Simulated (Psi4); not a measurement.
C$_{3}$H$_{2}$F$_{3}$, charge +1, singlet, geometry from GFN2-xTB (a state made from the parent by changing its charge); BHHLYP/6-31G, TDA in Psi4.

The Psi4 input:
```
memory 2 GB

molecule mol {
1 1
  C    -1.750440    0.100387   -0.693288
  C    -0.668962    0.302812    0.110550
  F    -0.737445    1.074213    1.173206
  C     0.604778   -0.288368   -0.120689
  F     0.830140   -1.059079   -1.107455
  F     1.606345   -0.097718    0.628273
  H    -1.710585   -0.531675   -1.571759
  H    -2.693035    0.585952   -0.453896
symmetry c1
}

set basis 6-31g
set reference rks
set puream true
set save_jk true
set tdscf_states [5]
set tdscf_tda true
set d_convergence 1e-8

energy('td-bhhlyp')
print_variables()
```

The log (banner, timings and long lists left out):

```
   => Loading Basis Set <=

    Name: 6-31G
    Role: ORBITAL
    Keyword: BASIS

         ---------------------------------------------------------
                                   SCF
               by Justin Turney, Rob Parrish, Andy Simmonett
                          and Daniel G. A. Smith
                              RKS Reference
         ---------------------------------------------------------

  ==> Geometry <==

    Molecular point group: c1
    Full point group: C1

    Geometry (in Angstrom), charge = 1, multiplicity = 1:

       Center              X                  Y                   Z               Mass
    ------------   -----------------  -----------------  -----------------  -----------------
         C           -1.814279864935     0.101821471893    -0.721734410796    12.000000000000
         C           -0.732801864935     0.304246471893     0.082103589204    12.000000000000
         F           -0.801284864935     1.075647471893     1.144759589204    18.998403162730
         C            0.540938135065    -0.286933528107    -0.149135410796    12.000000000000
         F            0.766300135065    -1.057644528107    -1.135901410796    18.998403162730
         F            1.542505135065    -0.096283528107     0.599826589204    18.998403162730
         H           -1.774424864935    -0.530240528107    -1.600205410796     1.007825032230
         H           -2.756874864935     0.587386471893    -0.482342410796     1.007825032230

  Running in c1 symmetry.

  Rotational constants: A =      0.18601  B =      0.11228  C =      0.07002 [cm^-1]
  Rotational constants: A =   5576.41382  B =   3366.04499  C =   2099.02670 [MHz]
  Nuclear repulsion =  236.710649954840903

  Charge       = 1
  Multiplicity = 1
  Electrons    = 46
  Nalpha       = 23
  Nbeta        = 23

  ==> Algorithm <==

  SCF Algorithm Type is DF.
  DIIS enabled.
  MOM disabled.
  Fractional occupation disabled.
  Guess Type is SAD.
  Energy threshold   = 1.00e-06
  Density threshold  = 1.00e-08
  Integral threshold = 1.00e-12

  ==> Primary Basis <==

  Basis Set: 6-31G
    Blend: 6-31G
    Number of shells: 34
    Number of basis functions: 58
    Number of Cartesian functions: 58
    Spherical Harmonics?: true
    Max angular momentum: 1

  ==> DFT Potential <==

   => LibXC <=

    Version 7.1.2
    S. Lehtola, C. Steigemann, M. J. T. Oliveira, and M. A. L. Marques,  SoftwareX 7, 1–5 (2018) (10.1016/j.softx.2017.11.002)

   => Composite Functional: BHANDHLYP <=

[...]
  @DF-RKS Final Energy:  -414.34535550416956
    Total Energy =                       -414.3453555041695608
[...]
     4        A->A (1 A)       0.31409         8.54673        -414.03127       0.0002          0.0001          0.0000          0.0000
     5        A->A (1 A)       0.33436         9.09827        -414.01100       0.0014          0.0006         -0.0000         -0.0000

Contributing excitations
Only contributions with abs(coeff) > 1.00e-01 will be printed:

Excited State    1 (1 A):   0.20787 au   219.19 nm f = 0.5272
  Sums of squares: Xssq =  1.000000e+00
     23a  ->  24a     0.975853 (95.229%)

Excited State    2 (1 A):   0.24886 au   183.09 nm f = 0.0002
  Sums of squares: Xssq =  1.000000e+00
     16a  ->  24a     0.113242 ( 1.282%)
     17a  ->  24a     0.161769 ( 2.617%)
     21a  ->  24a     0.200365 ( 4.015%)
     22a  ->  24a    -0.950624 (90.369%)

Excited State    3 (1 A):   0.26244 au   173.61 nm f = 0.0002
  Sums of squares: Xssq =  1.000000e+00
     21a  ->  24a     0.959857 (92.133%)
     21a  ->  25a     0.142959 ( 2.044%)
     22a  ->  24a     0.195616 ( 3.827%)

Excited State    4 (1 A):   0.31409 au   145.07 nm f = 0.0002
  Sums of squares: Xssq =  1.000000e+00
     16a  ->  24a    -0.147435 ( 2.174%)
     19a  ->  24a     0.966597 (93.431%)
     19a  ->  25a    -0.150194 ( 2.256%)

Excited State    5 (1 A):   0.33436 au   136.27 nm f = 0.0014
  Sums of squares: Xssq =  1.000000e+00
     15a  ->  24a     0.108489 ( 1.177%)
     16a  ->  24a     0.401716 (16.138%)
     17a  ->  24a    -0.865659 (74.937%)
     17a  ->  25a     0.113897 ( 1.297%)
     21a  ->  25a     0.148697 ( 2.211%)
     22a  ->  24a    -0.106393 ( 1.132%)
     22a  ->  25a    -0.137091 ( 1.879%)

******************************************************************************************
**********                               WARNING                                **********
**********       The names of excited state variables changed between 1.5       **********
**********     and 1.6. For a quick solution, remove the symmetry specifier     **********
**********   from the variable name. For full details, see 'Notes on Psivars'   **********
**********                        in the documentation.                         **********
******************************************************************************************

  Variable Map:
  ----------------------------------------------------------------------------
[...]
  Array Variable Map:
  ----------------------------------------------------------------------------
[...]
[...]
```
